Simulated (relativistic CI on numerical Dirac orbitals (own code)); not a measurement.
Radial Dirac CI calculation of S³⁺.

Command:

```sh
python run_levels.py task.json out
```

Input:

```
atom S  Z=16  charge=3  electrons=13
nucleus A=32  rms_radius_fm=4.2394
hamiltonian dirac-coulomb  breit=on  qed=on  c_scale=10
orbitals kli  potential=per-configuration
slater_scale 1
correlation none
mixing on
grid step=0.0125 r_max=25.7
scf mixing=0.4 start=thomas-fermi max_iterations=150 tolerance=2e-08 node_fill=0.05
configurations
  [Ne] 3s2 3p
  [Ne] 3s 3p2
  [Ne] 3s2 3d
  [Ne] 3p3
  [Ne] 3s 3p 3d
end
```

Output:

```
SCF 1: [Ne] 3s2 3p
 iter      energy (Ha)   residual   last orbital (Ha)
    1      -393.649546   1.16e+00     -1.33666
    2      -394.866017   4.70e-01     -1.51986
    3      -395.079445   2.79e-02     -1.69067
    4      -395.082264   1.76e-02     -1.71477
    5      -395.082923   1.39e-03     -1.70861
    6      -395.082987   4.92e-05     -1.70742
    7      -395.082986   1.23e-05     -1.70747
    8      -395.082986   8.39e-07     -1.70748
    9      -395.082986   1.16e-07     -1.70748
   10      -395.082986   3.60e-09     -1.70748
SCF 2: [Ne] 3s 3p2
 iter      energy (Ha)   residual   last orbital (Ha)
    1      -393.217276   1.17e+00     -1.33666
    2      -394.446345   4.68e-01     -1.51842
    3      -394.664499   2.91e-02     -1.68054
    4      -394.667591   1.61e-02     -1.69721
    5      -394.668158   9.30e-04     -1.69031
    6      -394.668221   7.49e-05     -1.68881
    7      -394.668217   1.63e-05     -1.68890
    8      -394.668218   1.50e-07     -1.68890
    9      -394.668218   1.37e-08     -1.68890
SCF 3: [Ne] 3s2 3d
 iter      energy (Ha)   residual   last orbital (Ha)
    1      -392.938107   1.18e+00     -0.89451
    2      -394.206561   4.70e-01     -0.97382
    3      -394.430908   3.01e-02     -1.06174
    4      -394.433456   1.42e-02     -1.06876
    5      -394.434141   1.75e-03     -1.06367
    6      -394.434163   2.51e-04     -1.06333
    7      -394.434164   1.65e-05     -1.06328
    8      -394.434164   2.14e-07     -1.06328
    9      -394.434164   1.88e-07     -1.06328
   10      -394.434164   3.25e-09     -1.06328
SCF 4: [Ne] 3p3
 iter      energy (Ha)   residual   last orbital (Ha)
    1      -392.693248   1.18e+00     -1.33666
    2      -393.924931   4.66e-01     -1.51599
    3      -394.142665   3.02e-02     -1.66935
    4      -394.145783   1.50e-02     -1.68093
    5      -394.146318   7.64e-04     -1.67378
    6      -394.146368   4.36e-05     -1.67256
    7      -394.146365   2.57e-05     -1.67264
    8      -394.146367   4.11e-07     -1.67263
    9      -394.146367   1.07e-08     -1.67263
SCF 5: [Ne] 3s 3p 3d
 iter      energy (Ha)   residual   last orbital (Ha)
    1      -392.534844   1.20e+00     -0.89451
    2      -393.824281   4.74e-01     -0.98478
    3      -394.057050   3.04e-02     -1.08274
    4      -394.059874   1.35e-02     -1.08967
    5      -394.060431   1.37e-03     -1.08428
    6      -394.060487   1.76e-04     -1.08360
    7      -394.060483   1.28e-05     -1.08360
    8      -394.060484   3.04e-07     -1.08360
    9      -394.060484   1.73e-07     -1.08360
   10      -394.060484   2.87e-09     -1.08360
orbital energies (Ha): 1s -89.9079  2s -9.6177  2p1/2 -7.6279  2p3/2 -7.6274  3s -2.1387  3p1/2 -1.7075  3p3/2 -1.7075
configuration averages (Ha): Dirac-Coulomb, Breit, QED
  3s2 3p                        -395.082986    0.000869    0.049565
  3s 3p2                        -394.668218    0.000868    0.049344
  3s2 3d                        -394.434164    0.000865    0.049582
  3p3                           -394.146367    0.000868    0.049120
  3s 3p 3d                      -394.060484    0.000865    0.049358
levels: no., configuration, term, J, E (cm-1), weight
   1 3s2 3p                 2P*  1/2              0.0  0.95
   2 3s2 3p                 2P*  3/2              9.4  0.95
   3 3s 3p2                 4P   1/2          69071.4  1.00
   4 3s 3p2                 4P   3/2          69074.8  1.00
   5 3s 3p2                 4P   5/2          69080.4  1.00
   6 3s 3p2                 2D   3/2          98729.2  0.82
   7 3s 3p2                 2D   5/2          98729.6  0.82
   8 3s 3p2                 2S   1/2         133055.0  1.00
   9 3s 3p2                 2P   1/2         151819.0  1.00
  10 3s 3p2                 2P   3/2         151825.5  1.00
  11 3s2 3d                 2D   3/2         167845.9  0.82
  12 3s2 3d                 2D   5/2         167846.0  0.82
  13 3p3                    2D*  3/2         180718.0  0.55
  14 3p3                    2D*  5/2         180718.9  0.55
lowest total energy -395.091592 Ha
end: converged
```

Against the reference input this run has: start potential thomas-fermi, speed of light × 10, nuclear radius 4.2394 fm. The reference run ends at -396.109642 Ha with Breit and QED terms. With a changed speed of light or nuclear radius the levels are not those of the real ion, and the QED model is not rescaled.

With so few configurations and no correlation, terms lie too far apart (by 10 to 50 % or more near neutrality), their order can be wrong, and levels of other configurations are missing.
